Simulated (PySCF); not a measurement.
Structure problem from calculated spectra and properties.

Elements present: C, H and P. Monoisotopic mass: 116.0755 u.

| Property | Result |
| --- | --- |
| Dipole | 1.15 D [B3LYP/def2-SVPD] |
| Triplet | lowest triplet excitation (Tamm–Dancoff): 4.41 eV [TDA B3LYP/def2-SVPD] |
| Polarisability | 102.5 au [B3LYP/def2-SVPD] |
| UV, first state | lowest singlet excitation: 5.43 eV (228 nm, f = 0.004) [TDDFT B3LYP/def2-SVPD] |
| UV, strongest line | among the 8 lowest singlet transitions: S6 at 6.85 eV (181 nm, f = 0.373) [TDDFT B3LYP/def2-SVPD] |
| Rotational structure | rotational constants A, B, C: 3.718, 1.217, 1.027 GHz [GFN2-xTB] |
| 13C NMR | chemical shifts (computed TMS as zero) by class: 144.1 (1 C), 122.1 (1 C), 44.8 (1 C), 31.6 (1 C), 15.5 (1 C), 12.9 (1 C) ppm [GIAO PBE0/pcSseg-1] |
| 1H NMR | chemical shifts (computed TMS as zero) by class: 6.10 (1 H), 5.34 (1 H), 5.28 (1 H), 2.23 (2 H), 1.36 (2 H), 1.19 (3 H), 0.94 (3 H) ppm [GIAO PBE0/pcSseg-1] |
| NMR, other nuclei | isotropic shieldings of nuclei other than C and H, by class: 380 (1 P) ppm [GIAO PBE0/pcSseg-1] |

Gas-phase values; electronic properties from PySCF, density fitting. Levels stand in brackets. One conformer (not necessarily the lowest) at the GFN2-xTB geometry, without solvent, vibrations or thermal averaging. Each NMR value is the plain mean over a class of atoms that symmetry, rotation or inversion makes alike.

Question: Which formula fits the mass and the elements?

Answer: C6H13P (calculated 116.0755). No other formula that holds each of these elements comes within 0.0003 u with a fitting electron parity and a possible valence count.

Question: What is the compound? Reason from the data.

Answer: Numbering: `[CH2:1]=[CH:2][CH2:3][P:4]([CH3:5])[CH2:6][CH3:7]`. 6 carbons fall into 6 classes; from least to most shielded: alkene CH carbon [C2] (144.1 ppm), terminal =CH2 carbon [C1] (122.1 ppm), sp3 carbon bound to phosphorus [C3] (44.8 ppm), sp3 carbon bound to phosphorus [C6] (31.6 ppm), sp3 carbon bound to phosphorus [C5] (15.5 ppm), methyl carbon [C7] (12.9 ppm). Hydrogen classes from least to most shielded: 1 H on an alkene CH carbon, C2 (6.10 ppm), 1 H on a terminal =CH2 carbon, C1 (5.34 ppm), 1 H on a terminal =CH2 carbon, C1 (5.28 ppm), 2 H on an sp3 carbon bound to phosphorus, C3 (2.23 ppm, a mean of values up to 1.3 ppm apart in this geometry), 2 H on an sp3 carbon bound to phosphorus, C6 (1.36 ppm), 3 H on a methyl carbon, C7 (1.19 ppm), 3 H on an sp3 carbon bound to phosphorus, C5 (0.94 ppm, a mean of values up to 0.9 ppm apart in this geometry). The other shieldings belong to: 380 ppm, phosphine phosphorus [P4]. The optimised geometry has point group C1 and is an asymmetric top. Structure: `C=CCP(C)CC`. Computed isomers that give other values at the same levels: `C=CPC(C)(C)C` (13C chemical shifts (computed TMS as zero) by class: 144.4 (1 C), 132.0 (1 C), 32.7 (1 C), 32.1 (3 C) ppm); `CCCP1CCC1` (13C chemical shifts (computed TMS as zero) by class: 38.2 (1 C), 26.4 (1 C), 24.1 (1 C), 21.0 (2 C), 19.5 (1 C) ppm); `CC=P1(CC)CC1` (13C chemical shifts (computed TMS as zero) by class: 32.1 (1 C), 29.5 (1 C), 17.2 (1 C), 16.7 (2 C), 11.6 (1 C) ppm). The assignments are read from this structure; whether some other isomer fits the data as well wasn't checked.

Shape of the structure used: `[CH2:1]=[CH:2][CH2:3][P:4]([CH3:5])[CH2:6][CH3:7]`: C1–C2–C3–P4 112°, C2–C3–P4–C5 -72°, C3–P4–C6–C7 -80°.

Wall times with 20 atoms in the input: PBE0/pcSseg-1 NMR shielding (4 runs), 28 to 80 s each; TDDFT B3LYP/def2-SVPD, 63 s. They ran on one thread of Arm Neoverse V1 or Arm Neoverse V2 (where recorded). This isn't a like-for-like benchmark. Some hosts were shared with other jobs, which can slow a run.
